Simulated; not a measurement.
Values are calculated unless marked as measured or tabulated.
Task: The flerovium ion Fl7+ is in [Rn] 5f14 6d7. Code: a radial shooting solver on a logarithmic mesh with Libxc functionals. Model: scalar-relativistic Kohn-Sham, r2SCAN, spin-polarised, spherical densities, finite nucleus; meta-GGA in the generalised Kohn-Sham scheme; Fermi nuclear charge, rms radius of each element as measured or else 0.836 A^(1/3) + 0.57 fm. Open shells are filled with parallel spins first. One electron is removed from 6d, 6s, 5f, 6p in turn, with full relaxation. Which removal costs least, and what does each cost?

Result: 6d 106.37 eV; 6p 174.59 eV; 5f 202.68 eV; 6s 263.46 eV. The 6d electron leaves first.

Run times: 5 timed runs behind this took 0.41 to 0.43 s of wall time each (median 0.42 s), on one thread (processor not recorded).
